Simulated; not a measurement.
Neutral francium, configuration [Rn] 7s1 (the NIST ground configuration). Method: scalar-relativistic Kohn-Sham, r2SCAN, spin-polarised, spherical densities, finite nucleus; open shells are filled with parallel spins first (spin-orbit coupling, left out, can overturn this in heavy ions); meta-GGA in the generalised Kohn-Sham scheme; Fermi nuclear charge, rms radius 5.6951 fm; computed with a radial shooting solver on a logarithmic mesh with Libxc functionals.

Local quantities along the radius. ELF = 1/(1 + alpha^2) is the electron localisation function; alpha = (tau - tau_W)/tau_unif compares the Pauli kinetic energy density with that of the uniform gas (summed over spins); s = |grad rho|/(2 (3 pi^2)^(1/3) rho^(4/3)) is the reduced gradient; -r V(r) is the screened charge that the Kohn-Sham potential of spin up presents (atomic units); r v_xc is r times the local exchange-correlation potential of spin up (hartree bohr, multiplicative part alone). tau is taken from the large components.

r (bohr)    ELF     alpha       s   -r V(r)   r v_xc
0.001114  0.999   0.02271  0.8751     86.41  -0.1793
0.001546  0.999   0.02642  0.7625     86.15  -0.2165
0.002146  0.999   0.03246  0.6869     85.79  -0.2641
0.002979  0.998   0.04286  0.6432     85.30  -0.3227
0.004135  0.996   0.06216  0.6286     84.63  -0.3919
0.00574   0.990    0.1017  0.6422     83.73  -0.4703
0.007969  0.964    0.1932  0.6825     82.54  -0.5579
0.01106   0.847    0.4255  0.7317     80.97  -0.6382
0.01536   0.523    0.9555  0.7085     78.78  -0.5749
0.02132   0.334     1.411  0.4869     76.15  -0.6707
0.02959   0.515    0.9713  0.2875     72.83  -0.8298
0.04108   0.734    0.6019  0.3361     68.72   -1.037
0.05703   0.631    0.7646  0.4652     63.63   -1.086
0.07917   0.351     1.360  0.3625     57.52  -0.9969
0.1099    0.581    0.8491  0.2096     50.93   -1.379
0.1526    0.679    0.6879  0.4017     43.47   -1.494
0.2118    0.300     1.528  0.3712     35.40   -1.202
0.294     0.614    0.7926  0.1724     27.86   -1.714
0.4081    0.663    0.7134  0.4451     20.63   -1.722
0.5665    0.314     1.478  0.4989     14.63   -1.369
0.7865    0.622    0.7788  0.3659     10.17   -1.547
1.092     0.527    0.9466  0.6233     6.556   -1.370
1.516     0.380     1.278  0.5943     4.099   -1.214
2.104     0.700    0.6542  0.6907     2.571   -1.191
2.921     0.562    0.8835   1.221     1.466  -0.8698
4.054     0.184     2.105   1.612     1.004  -0.7490
5.628     0.790    0.5151   1.475    0.5604  -0.4740
7.813     0.993   0.08095   2.887    0.5939  -0.5777
10.85     1.000   0.01155   7.962    0.2595  -0.2583
15.06     1.000  0.001780   31.11  -0.04521  0.04524

On this mesh the ELF has minima near r = 0.021, 0.079, 0.21, 0.57, 1.3, 4.1 bohr, which separate the shells, and maxima near 0.041 (0.73), 0.13 (0.70), 0.35 (0.72), 0.93 (0.65), 2.5 (0.71).

Cost: the calculation behind this took 0.31 s of wall time on one thread (processor not recorded).
